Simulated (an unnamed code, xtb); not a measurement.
One start relaxed at several levels (xtb for GFN2-xTB, else the unnamed code in def2-TZVP; correlated levels with the program's default frozen cores; the unnamed code runs restricted): AlGaCl2, start arrangement: linear.

```xyz
4

Al    -0.3762    -0.7975    -0.8395
Ga     0.3747     0.7943     0.8360
Cl    -1.0654    -2.2583    -2.3770
Cl     1.0669     2.2616     2.3805
```
Charge 0, spin multiplicity 1.

MP2 started from a stationary point reached with PBE-D3(BJ)/def2-TZVP. The start has about C∞v symmetry, which a relaxation tends to keep; saddle points are then followed down their imaginary modes, and whether a run stops on one can hang on numerical noise. Bonds are judged by distance (1.2 times the sum of covalent radii, 1.32 for bridging hydrogen, 1.5 where pieces are held stiffly; atoms across a flat four-ring of two O, N, S or halogen bridges, and doubly bridged s-block atoms, are not joined).

```tsv
level	first stationary point	lowering from it (kcal/mol)	final structure	point group	Al–Cl bonds (Å)	Cl–Ga bonds (Å)	lowest mode (cm⁻¹)	rough cost (core-s, shared machine)
GFN2-xTB	saddle of order 2, 33i, 33i cm⁻¹	8.2	planar, 4 bonds (1 Al with 3 neighbours, 1 Cl with 1 neighbour, 1 Cl with 2 neighbours, 1 Ga with 2 neighbours)	Cs	2.046 to 2.359	2.456	68	-
PBE-D3(BJ)	no bound minimum reached, the pieces drift apart (imaginary modes left, in cm⁻¹: 22i, 22i; the symmetry of the start may hold them in an orientation that does not bind)	0.0	separated AlCl + ClGa (closest contact Al···Ga 4.4 Å)	C∞v	2.162	2.236	-	50
MP2	no bound minimum reached, the pieces drift apart (imaginary modes left, in cm⁻¹: 14i, 14i; the symmetry of the start may hold them in an orientation that does not bind)	0.0	separated AlCl + ClGa (closest contact Al···Ga 4.7 Å)	C∞v	2.144	2.205	-	200 (from a pre-relaxed start)
```

GFN2-xTB: Another start of this set ends 4.12 kcal/mol lower at this level ([Al]1<-[Cl][Ga]<-[Cl]1; C2v).
PBE-D3(BJ): Another start of this set ends 14.3 kcal/mol lower at this level ([Al]1<-[Cl][Ga]<-[Cl]1; C2v).
PBE-D3(BJ), MP2: Distances between the pieces and their soft modes are only loosely converged.
MP2: Another start of this set ends 11.6 kcal/mol lower at this level ([Al]1<-[Cl][Ga]<-[Cl]1; C2v).
